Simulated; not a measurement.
Species: F. Configuration: [He] 2p5 3d2 (not the ground configuration).

Calculated with a radial shooting solver on a logarithmic mesh with Libxc functionals: Dirac Kohn-Sham, PBE, spin-unpolarised, spherical densities, point nucleus; open shells fill j = l - 1/2 first.

Energy parts (hartree):
part                      energy
total                  -96.55211
kinetic                 96.52267
electron-nucleus      -224.69505
Hartree                 40.78897
exchange-correlation    -9.16869

Orbitals (lengths in bohr, moments of r in powers of bohr; <r^-3> diverges for s and p1/2; r(max) is where P^2 peaks; r(90%) holds 90 % of the orbital's charge):
orbital,occ.,eigenvalue (hartree),r(90%),<r^-3>,<r>,r(max),small-component weight
1s1/2,2,-25.66307,0.315,-,0.1761,0.1142,9.92e-04
2s1/2,0,-2.09365,1.46,-,0.9243,0.7392,1.30e-04
2p1/2,2,-1.39308,1.52,-,0.9076,0.6584,1.15e-04
2p3/2,3,-1.38997,1.53,10.18,0.9090,0.6595,1.14e-04
3p1/2,0,-0.15069,6.27,-,4.084,3.422,1.27e-05
3p3/2,0,-0.15048,6.28,0.7012,4.088,3.426,1.27e-05
3d3/2,2,-0.04181,9.72,0.01931,6.190,5.128,4.86e-06
3d5/2,0,-0.04180,9.72,0.01930,6.190,5.129,4.86e-06

The highest occupied level is 3d3/2 at -1.138 eV. The configuration is held as typed, so some empty levels lie below it. Summed over all electrons, <r^2> = 96.20 bohr^2, which gives a Langevin (diamagnetic) susceptibility term of -76.2 x 10^-6 cm^3/mol. The density falls to 0.001 e/bohr^3 at r = 5.11 bohr.

The run behind this needed 0.07 s of wall time on one thread (processor not recorded).
